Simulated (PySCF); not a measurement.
Job file and geometry (Å, from GFN2-xTB) of a spin–spin coupling run on SMILES CB(C)[BH2-][AsH3+], C2H11AsB2, PySCF, B3LYP/pcJ-1 As:pcSseg-1 indirect spin-spin coupling, non-relativistic, gas phase; density fitting, a coarse starting grid and PySCF grid level 2 are the driver's defaults:

```
$ OMP_NUM_THREADS=1 python probes_run.py task.json out

{"job": {"kind": "j", "xc": "B3LYP", "basis": "pcJ-1"}, "charge": 0, "multiplicity": 1}
C     -2.222689    -0.261253    -0.860034
B     -0.788607    -0.043185    -0.227501
C     -0.748857     0.603363     1.225359
B      0.630846    -0.459610    -1.013183
As     2.314184    -0.039756     0.238131
H     -2.601383    -1.220729    -0.504279
H     -2.953227     0.485699    -0.552442
H     -2.225861    -0.312726    -1.946045
H     -0.314759     1.605426     1.142925
H     -0.084801     0.042990     1.895024
H     -1.714130     0.707791     1.718219
H      0.930868     0.189531    -1.973535
H      0.826344    -1.620384    -1.229907
H      2.638876     1.299742     0.803568
H      2.602421    -0.724350     1.530407
H      3.703177    -0.243604    -0.258119
```

**Question.** Write the output of this run.

**Answer.** 
```
coarse grid: 55248 points
cycle   1  E = -2368.0784384758  dE = -6.821e-01  |g| = 9.726e-01  |ddm| = 3.115e+00
cycle   2  E = -2368.0019716169  dE =  7.647e-02  |g| = 1.007e+00  |ddm| = 1.634e+00
cycle   3  E = -2368.2067225120  dE = -2.048e-01  |g| = 1.175e-01  |ddm| = 1.110e+00
cycle   4  E = -2368.2105768393  dE = -3.854e-03  |g| = 3.540e-02  |ddm| = 1.781e-01
cycle   5  E = -2368.2109282531  dE = -3.514e-04  |g| = 5.817e-03  |ddm| = 4.399e-02
cycle   6  E = -2368.2109364970  dE = -8.244e-06  |g| = 1.543e-03  |ddm| = 7.942e-03
final grid: 117000 points
cycle   7  E = -2368.2108954154  dE =  6.490e-08  |g| = 1.837e-03  |ddm| = 3.941e-03
cycle   8  E = -2368.2108950706  dE =  3.448e-07  |g| = 2.334e-03  |ddm| = 3.683e-03
cycle   9  E = -2368.2108962116  dE = -1.141e-06  |g| = 1.023e-04  |ddm| = 1.861e-03
cycle  10  E = -2368.2108962148  dE = -3.197e-09  |g| = 2.821e-05  |ddm| = 1.821e-04
cycle  11  E = -2368.2108962150  dE = -1.646e-10  |g| = 3.411e-06  |ddm| = 3.019e-05
converged SCF energy = -2368.2108962150

Indirect spin-spin couplings (Hz)
  i      j    bonds     total        FC       PSO       DSO        SD
  0 C    1 B    1     45.393    47.068    -2.199     0.192     0.332
  0 C    2 C    2      3.647     3.885    -0.248     0.010         -
  0 C    3 B    2     11.366    11.437    -0.049     0.038    -0.059
  0 C    5 H    1    114.983   112.446     1.980     0.557         -
  0 C    6 H    1    126.076   123.829     1.700     0.547         -
  0 C    7 H    1    125.525   123.340     1.657     0.528         -
  0 C    8 H    3      0.619     0.652     0.146    -0.179         -
  0 C    9 H    3      4.481     4.507     0.215    -0.241         -
  0 C   10 H    3      6.572     6.603    -0.108     0.077         -
  0 C   11 H    3      0.018    -0.002     0.016     0.003         -
  0 C   12 H    3     -0.064    -0.098     0.024     0.010         -
  0 C   15 H    4      1.803     2.013     0.163    -0.373         -
  1 B    2 C    1     40.624    42.026    -2.042     0.213     0.427
  1 B    3 B    1     72.536    73.177    -1.311     0.336     0.334
  1 B    5 H    2     -3.835    -4.097     0.119    -0.122     0.266
  1 B    6 H    2     -4.668    -4.306    -0.166    -0.253     0.057
  1 B    7 H    2     -4.364    -3.880    -0.302    -0.245     0.062
  1 B    8 H    2     -3.356    -3.537     0.004    -0.037     0.213
  1 B    9 H    2     -2.921    -2.750    -0.208    -0.066     0.104
  1 B   10 H    2     -5.118    -4.698    -0.207    -0.258     0.045
  1 B   11 H    2     -3.046    -3.209    -0.064     0.117     0.111
  1 B   12 H    2     -2.995    -3.153    -0.062     0.107     0.113
  1 B   13 H    3     -0.740    -0.415    -0.034    -0.279    -0.012
  1 B   14 H    3     -0.956    -0.608    -0.012    -0.324    -0.012
  1 B   15 H    3      9.697    10.350     0.239    -0.890    -0.001
  2 C    3 B    2      3.672     3.859    -0.165     0.044    -0.066
  2 C    5 H    3     -0.573    -0.526     0.030    -0.078         -
  2 C    6 H    3      5.823     5.872    -0.127     0.078         -
  2 C    7 H    3     10.161    10.199     0.279    -0.317         -
  2 C    8 H    1    115.311   112.710     1.915     0.686         -
  2 C    9 H    1    118.214   115.623     1.869     0.722         -
  2 C   10 H    1    129.765   127.670     1.493     0.602         -
  2 C   11 H    3      1.547     1.546     0.120    -0.119         -
  2 C   12 H    3      1.681     1.686     0.126    -0.131         -
  2 C   15 H    4      0.681     1.188     0.213    -0.719         -
  3 B    5 H    3     -0.720    -0.807     0.135    -0.038    -0.009
  3 B    6 H    3      6.887     6.789     0.356    -0.265     0.008
  3 B    7 H    3      3.797     3.639    -0.066     0.215     0.010
  3 B    8 H    3      0.135     0.081    -0.010     0.084    -0.020
  3 B    9 H    3      1.862     1.783    -0.047     0.147    -0.020
  3 B   10 H    3      6.440     6.345     0.393    -0.326     0.027
  3 B   11 H    1    110.166   109.497    -0.631     1.097     0.203
  3 B   12 H    1    110.319   109.653    -0.632     1.095     0.204
  3 B   13 H    2     -0.735     0.100     0.333    -1.156    -0.012
  3 B   14 H    2     -0.938    -0.106     0.333    -1.154    -0.012
  3 B   15 H    2     -2.393    -1.596     0.276    -1.053    -0.020
  5 H    6 H    2    -18.670   -18.913     2.792    -2.548         -
  5 H    7 H    2    -17.836   -18.070     2.842    -2.608         -
  5 H    8 H    4      3.396     3.389     1.391    -1.384         -
  5 H    9 H    4      2.952     2.883     0.552    -0.483         -
  5 H   10 H    4     -0.328    -0.355    -0.072     0.099         -
  5 H   11 H    4      3.650     3.544     0.904    -0.798         -
  5 H   12 H    4      3.153     2.969    -0.025     0.209         -
  5 H   13 H    5     -0.438     0.017     0.637    -1.092         -
  5 H   15 H    5     -0.858    -0.135     0.605    -1.328         -
  6 H    7 H    2     -9.752    -9.953     2.977    -2.776         -
  6 H    9 H    4      1.555     1.496     1.205    -1.146         -
  6 H   11 H    4      1.075     0.975     0.761    -0.661         -
  6 H   12 H    4      0.579     0.499     1.152    -1.071         -
  6 H   13 H    5     -0.224    -0.032     0.445    -0.638         -
  6 H   14 H    5     -0.499    -0.164     0.600    -0.935         -
  6 H   15 H    5      0.774     1.492     0.700    -1.417         -
  7 H    8 H    4      2.195     2.189     1.037    -1.031         -
  7 H    9 H    4     -1.097    -1.103     1.400    -1.395         -
  7 H   10 H    4      0.372     0.378     1.331    -1.338         -
  7 H   11 H    4      0.156    -0.087    -0.417     0.660         -
  7 H   12 H    4      0.903     0.701    -0.027     0.229         -
  7 H   13 H    5     -0.405    -0.000     0.529    -0.933         -
  7 H   14 H    5     -0.524    -0.021     0.623    -1.126         -
  7 H   15 H    5     -0.315     0.307     0.510    -1.132         -
  8 H    9 H    2    -18.348   -19.064     2.550    -1.835         -
  8 H   10 H    2    -14.984   -15.388     2.757    -2.352         -
  8 H   11 H    4      1.946     1.832     0.118    -0.004         -
  8 H   12 H    4      3.627     3.713     0.999    -1.085         -
  8 H   13 H    5      1.086     0.223    -1.041     1.903         -
  8 H   14 H    5     -0.476    -0.083     0.157    -0.550         -
  8 H   15 H    5     -1.731     0.204     0.716    -2.651         -
  9 H   10 H    2    -10.874   -11.342     2.773    -2.305         -
  9 H   11 H    4      3.469     3.581     0.873    -0.985         -
  9 H   13 H    5      0.440     0.331    -0.464     0.573         -
  9 H   14 H    5      0.992     0.108    -1.267     2.151         -
  9 H   15 H    5     -1.652     0.781     0.773    -3.206         -
 10 H   11 H    4     -0.351    -0.353     1.116    -1.115         -
 10 H   12 H    4      2.083     2.073     1.030    -1.019         -
 10 H   15 H    5     -0.539     0.651     1.018    -2.208         -
 11 H   12 H    2    -19.232   -19.993     1.223    -0.462         -
 11 H   13 H    3     -2.021    -0.780     0.488    -1.730         -
 11 H   14 H    3     21.857    24.650     1.411    -4.204         -
 11 H   15 H    3     -0.015     0.822     0.274    -1.111         -
 12 H   13 H    3     22.619    25.423     1.419    -4.222         -
 12 H   14 H    3     -1.234    -0.116     0.418    -1.535         -
 12 H   15 H    3     -0.805     0.150     0.348    -1.303         -
 13 H   14 H    2    -11.434   -10.595     0.661    -1.499         -
 13 H   15 H    2    -10.915   -10.017     0.714    -1.612         -
 14 H   15 H    2    -11.087   -10.196     0.717    -1.608         -
```

Size and cost of the density-fitted run: 259 basis functions, 2.1 min wall time on 1 thread of an Arm Neoverse N1, shared host; peak memory 1 GiB.
